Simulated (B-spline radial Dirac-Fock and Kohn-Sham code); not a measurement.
**Core and valence levels of Ra¹⁵⁺**

System: radium as Ra¹⁵⁺, [Xe] 4f14 5d5; nuclear rms radius 5.7211 fm (A = 226).

Input file task.json (cfg lists n, l and occupation; rrms is the nuclear radius in fm):

```json
{"items": [{
  "Z": 88,
  "q": 15,
  "cfg": [[1, 0, 2], [2, 0, 2], [2, 1, 6], [3, 0, 2], [3, 1, 6], [3, 2, 10], [4, 0, 2], [4, 1, 6], [4, 2, 10], [4, 3, 14], [5, 0, 2], [5, 1, 6], [5, 2, 5]],
  "A": 226,
  "rrms": 5.7211,
  "do": ["binding"]
}]}
```

Launch: `python xray_run.py task.json out`

Level of theory: Dirac-Fock (average of configuration) total-energy differences with a finite nucleus, the Breit interaction including its frequency dependence, and self-energy and vacuum-polarisation corrections; a radial atomic solver. Correlation and solid-state effects are left out. Energies are counted from the vacuum level.

All terms are in eV, carry their sign (relaxation lowers the binding energy) and add up to the binding energy; ⟨r⟩ is the mean radius of the orbital in the initial state.

```csv
subshell,−ε (Koopmans),relaxation,Gaunt,retardation,QED,binding energy,⟨r⟩ (bohr)
1s,104930.2,-92.67,-454.90,43.57,-218.74,104207.5,0.015
2s,19672.8,-52.57,-53.98,4.10,-35.17,19535.1,0.060
2p1/2,18923.5,-58.02,-91.48,9.05,-2.03,18781.0,0.049
2p3/2,15843.8,-52.81,-59.29,13.74,-4.35,15741.1,0.059
3s,5166.0,-26.68,-10.48,0.78,-8.28,5121.3,0.157
3p1/2,4827.6,-28.11,-17.91,1.49,-0.72,4782.3,0.148
3p3/2,4118.3,-25.29,-11.19,2.74,-1.15,4083.4,0.165
3d3/2,3578.3,-28.74,-8.03,0.78,0.59,3542.9,0.143
3d5/2,3432.4,-27.78,-5.61,0.85,0.22,3400.0,0.148
4s,1514.9,-8.81,-2.40,0.18,-2.16,1501.7,0.343
4p1/2,1363.4,-8.90,-4.14,0.34,-0.14,1350.6,0.343
4p3/2,1180.0,-7.50,-2.36,0.65,-0.26,1170.5,0.376
4d3/2,935.3,-7.74,-1.32,0.11,0.17,926.5,0.376
4d5/2,900.9,-7.31,-0.76,0.13,0.08,893.0,0.386
4f5/2,580.1,-7.82,0.05,-0.07,0.14,572.4,0.380
4f7/2,571.6,-7.60,0.30,-0.06,0.11,564.4,0.386
5s,527.5,-1.35,-0.58,0.04,-0.54,525.0,0.718
5p1/2,465.6,-1.29,-0.93,0.07,-0.02,463.4,0.746
5p3/2,421.5,-1.01,-0.52,0.15,-0.05,420.1,0.809
5d,327.4,-0.76,-0.16,0.02,0.03,326.6,0.905
```

For the deepest level, K (1s), the Breit terms make up -0.395 % of the binding energy, QED -0.210 % and orbital relaxation -0.089 %.

Spin-orbit splittings: 2p 3039.9 eV, 3p 698.9 eV, 3d 142.8 eV, 4p 180.0 eV, 4d 33.51 eV, 4f 8.06 eV, 5p 43.36 eV.

Going to the tabulated ground configuration of the next ion removes an electron from O4,5 (5d), computed at 326.6 eV. NIST lists 324 ± 3 eV as the ionisation energy of this species (theoretical), -2.58 eV from the computed value, within the stated uncertainty.
